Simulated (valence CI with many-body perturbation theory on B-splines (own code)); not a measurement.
## E1 transitions of Lv LXXXVI

Level of theory: valence CI with perturbative core correlation (CI+MBPT): three valence electrons over a frozen Dirac-Fock core [Ar] 3d10, radial functions for each j: 11 s, 11 p, 9 d, 7 f, 5 g, 2 h, 1 i, with the one-electron correlation potential Σ1 (screened to all orders), the two-electron term Σ2, the three-electron term Σ3, Breit, model QED; selected single and double excitations, second order for the rest (own B-spline code, finite nucleus).

The last digits are not significant, and no measured levels were compared; by estimate large intervals hold to a few tenths of a per cent, small ones and those within an open d or f shell to about a per cent. The start configuration was taken from a lighter ion of the sequence.

Lines 1 to 50 of 260 in falling wavelength, among levels below 3359.0 eV, chosen from the strongest by gf and those to the six lowest levels. Wavelengths and rates use the calculated energies. Electric multipoles are in the length gauge, E1 and E2 with the static RPA response of the core. Weak lines are less certain than strong ones. Lines between different terms over intervals too small for the method are left out, as are lines whose strength nearly cancels. The highest levels of a list are the least certain.

Levels are named by their leading jj configuration (3d3/2^4 stands for four electrons in 3d with j = 3/2), which in mixed levels can hold well under half, so a name can repeat and another be missing. Letters in brackets count levels of one name in rising energy.

```tsv
λ vac (Å)	Upper	Lower	A (s⁻¹)	log gf	Branch %
65.73	(4p1/2 4p3/2 4d3/2) J=7/2	(4s 4p3/2 4d3/2) J=5/2 [b]	2.45e+10	-0.90	0.1
64.77	(4s 4p1/2 4p3/2) J=3/2 [a]	(4s^2 4p3/2) J=3/2	7.94e+09	-1.70	1.0
64.57	(4s 4p1/2 4d3/2) J=5/2	(4s^2 4d3/2) J=3/2	4.29e+10	-0.79	27.4
62.26	(4p1/2 4p3/2 4d5/2) J=9/2	(4s 4p3/2 4d5/2) J=7/2 [b]	2.16e+10	-0.90	0.1
60.70	(4p1/2^2 4d3/2) J=3/2	(4s 4p1/2 4d3/2) J=3/2 [b]	4.01e+10	-1.05	8.7
60.58	(4p1/2 4p3/2^2) J=5/2	(4s 4p3/2^2) J=3/2	3.78e+10	-0.90	0.1
60.50	(4s 4p1/2 4f5/2) J=7/2	(4s^2 4f5/2) J=5/2	6.30e+10	-0.56	3.4
59.80	(4s 4p1/2 4d5/2) J=7/2	(4s^2 4d5/2) J=5/2	5.79e+10	-0.61	2.3
59.46	(4s 4p1/2 4p3/2) J=5/2	(4s^2 4p3/2) J=3/2	5.30e+10	-0.77	94.5
59.35	(4s 4p1/2 4f7/2) J=9/2	(4s^2 4f7/2) J=7/2	7.84e+10	-0.38	10.5
59.18	(4p1/2^2 4d3/2) J=3/2	(4s 4p1/2 4d3/2) J=1/2	3.70e+10	-1.11	8.0
58.54	(4p1/2 4p3/2 4d3/2) J=5/2 [a]	(4s 4p3/2 4d3/2) J=5/2 [a]	3.80e+10	-0.93	0.1
58.22	(4p1/2 4p3/2 4d5/2) J=9/2	(4s 4p3/2 4d5/2) J=7/2 [a]	2.54e+10	-0.89	0.1
58.15	(4p1/2 4p3/2 4d3/2) J=5/2 [a]	(4s 4p3/2 4d3/2) J=3/2 [a]	2.60e+10	-1.10	0.1
58.06	(4s 4p1/2 4f7/2) J=7/2 [b]	(4s^2 4f7/2) J=7/2	5.99e+10	-0.62	6.9
57.92	(4s 4p1/2 4f5/2) J=5/2 [b]	(4s^2 4f5/2) J=5/2	5.87e+10	-0.75	3.0
57.78	(4p1/2 4p3/2 4d3/2) J=5/2 [b]	(4s 4p3/2 4d3/2) J=5/2 [b]	2.73e+10	-1.09	0.0
57.76	(4s 4p1/2 4f5/2) J=3/2	(4s^2 4f5/2) J=5/2	7.42e+10	-0.83	3.2
57.31	(4s 4p1/2 4d3/2) J=1/2	(4s^2 4d3/2) J=3/2	7.44e+10	-1.14	0.1
57.27	(4s 4p1/2 4f7/2) J=5/2	(4s^2 4f7/2) J=7/2	7.47e+10	-0.66	6.9
57.25	(4p1/2 4p3/2 4d3/2) J=7/2	(4s 4p3/2 4d3/2) J=7/2	4.76e+10	-0.73	0.1
56.93	(4s 4p1/2 4d5/2) J=5/2 [b]	(4s^2 4d5/2) J=5/2	5.98e+10	-0.76	2.2
56.93	(4p1/2 4p3/2 4d3/2) J=3/2 [a]	(4s 4p3/2 4d3/2) J=3/2 [a]	4.29e+10	-1.08	0.1
56.62	(4p1/2 4p3/2 4d5/2) J=5/2	(4s 4p3/2 4d5/2) J=3/2 [a]	5.22e+10	-0.82	0.2
56.54	(4p1/2^2 4p3/2) J=3/2	(4s 4p1/2 4p3/2) J=3/2 [b]	5.87e+10	-0.95	0.3
56.43	(4s 4p1/2^2) J=1/2	(4s^2 4p1/2) J=1/2	1.23e+11	-0.93	100.0
56.28	(4s 4p1/2 4d5/2) J=3/2	(4s^2 4d5/2) J=5/2	7.64e+10	-0.84	1.8
55.95	(4s 4p1/2 4d3/2) J=3/2 [b]	(4s^2 4d3/2) J=3/2	5.36e+10	-1.00	0.1
55.93	(4p1/2^2 4d5/2) J=5/2	(4s 4p1/2 4d5/2) J=3/2	5.84e+10	-0.78	2.1
55.52	(4p1/2^2 4f5/2) J=5/2	(4s 4p1/2 4f5/2) J=3/2	7.27e+10	-0.70	3.2
55.38	(4p1/2^2 4f5/2) J=5/2	(4s 4p1/2 4f5/2) J=5/2 [b]	8.47e+10	-0.63	3.7
55.34	(4p1/2 4p3/2 4d3/2) J=7/2	(4s 4p3/2 4d3/2) J=5/2 [a]	1.88e+10	-1.16	0.0
55.30	(4p1/2^2 4d5/2) J=5/2	(4s 4p1/2 4d5/2) J=5/2 [b]	7.50e+10	-0.69	2.7
55.15	(4p1/2 4p3/2^2) J=1/2	(4s 4p3/2^2) J=1/2	1.19e+11	-0.96	0.2
54.90	(4p1/2^2 4f7/2) J=7/2	(4s 4p1/2 4f7/2) J=5/2	1.04e+11	-0.43	10.0
54.27	(4p1/2 4p3/2 4d5/2) J=3/2	(4s 4p3/2 4d5/2) J=5/2 [a]	1.06e+11	-0.73	0.3
54.24	(4s 4p1/2 4p3/2) J=3/2 [b]	(4s^2 4p3/2) J=3/2	8.01e+10	-0.85	0.2
54.19	(4p1/2^2 4f7/2) J=7/2	(4s 4p1/2 4f7/2) J=7/2 [b]	1.01e+11	-0.45	9.7
53.71	(4p1/2 4p3/2 4d5/2) J=5/2	(4s 4p3/2 4d5/2) J=5/2 [a]	6.19e+10	-0.79	0.2
53.50	(4s 4p1/2 4p3/2) J=1/2	(4s^2 4p3/2) J=3/2	8.55e+10	-1.13	0.2
53.21	(4p1/2^2 4f5/2) J=5/2	(4s 4p1/2 4f5/2) J=7/2	1.57e+11	-0.40	6.8
53.12	(4p1/2^2 4f7/2) J=7/2	(4s 4p1/2 4f7/2) J=9/2	1.49e+11	-0.30	14.3
53.02	(4p1/2^2 4d3/2) J=3/2	(4s 4p1/2 4d3/2) J=5/2	1.67e+11	-0.55	36.0
52.85	(4p1/2^2 4d5/2) J=5/2	(4s 4p1/2 4d5/2) J=7/2	1.52e+11	-0.42	5.5
52.37	(4p1/2 4p3/2 4d5/2) J=7/2	(4s 4p3/2 4d5/2) J=9/2	1.19e+11	-0.41	0.3
52.18	(4p1/2 4p3/2^2) J=3/2	(4s 4p3/2^2) J=5/2	1.28e+11	-0.68	0.2
51.80	(4p1/2^2 4p3/2) J=3/2	(4s 4p1/2 4p3/2) J=5/2	1.75e+11	-0.55	0.8
51.61	(4p1/2 4p3/2^2) J=5/2	(4s 4p3/2^2) J=5/2	8.37e+10	-0.70	0.2
51.18	(4p1/2 4p3/2 4d5/2) J=9/2	(4s 4p3/2 4d5/2) J=9/2	7.79e+10	-0.51	0.3
51.13	(4p1/2 4p3/2 4d3/2) J=5/2 [b]	(4s 4p3/2 4d3/2) J=7/2	1.29e+11	-0.52	0.1
```

The calculation behind this took 2 min of wall time on one thread of Arm Neoverse V1. The host was shared with other jobs.
